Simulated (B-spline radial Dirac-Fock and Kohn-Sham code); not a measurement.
Calculated with a radial B-spline solver, using relaxed Dirac-Fock hole states (ΔSCF) with Breit and QED corrections and a finite nucleus. Electron correlation is not included.

Question: An atom or ion in its tabulated ground configuration has these computed binding energies (the last is its least bound level). Which is it?

```
level  binding energy (eV)
   1s              29445.0
2p1/2               4404.0
3p1/2                998.8
3p3/2                955.9
3d3/2                732.3
3d5/2                723.8
   4d                230.3
```

Answer: Sn¹¹⁺: Z = 50 with 39 electrons, [Kr] 4d3. The hydrogen-like estimate √(E/Ry) = 46.5 for the K level lies 3.5 below Z (screening lowers it, relativity raises it); the outermost level, at 230.3 eV, fixes the charge.

Question: Identify the element and charge state from the binding energies below (tabulated ground configuration; the least bound level is included).

| level | binding energy (eV) |
| --- | --- |
| K | 58254.7 |
| L1 | 10536.1 |
| L2 | 10041.2 |
| L3 | 9135.6 |
| M2 | 2784.1 |
| N3 | 1014.2 |
| N4,5 | 859.4 |

Answer: Er²⁴⁺: Z = 68 with 44 electrons, [Kr] 4d8. The hydrogen-like estimate √(E/Ry) = 65.4 for the K level lies 2.6 below Z (screening lowers it, relativity raises it); the outermost level, at 859.4 eV, fixes the charge.

Question: Identify the element and charge state from the binding energies below (tabulated ground configuration; the least bound level is included).

```
level  binding energy (eV)
    K             106811.8
   L2              19141.8
   M3               3982.0
   M4               3431.1
   N6                375.8
   P1                93.47
 P2,3                69.65
```

Answer: Ac⁵⁺: Z = 89 with 84 electrons, [Xe] 4f14 5d10 6s2 6p4. The hydrogen-like estimate √(E/Ry) = 88.6 for the K level lies 0.4 below Z (screening lowers it, relativity raises it); the outermost level, at 69.65 eV, fixes the charge.
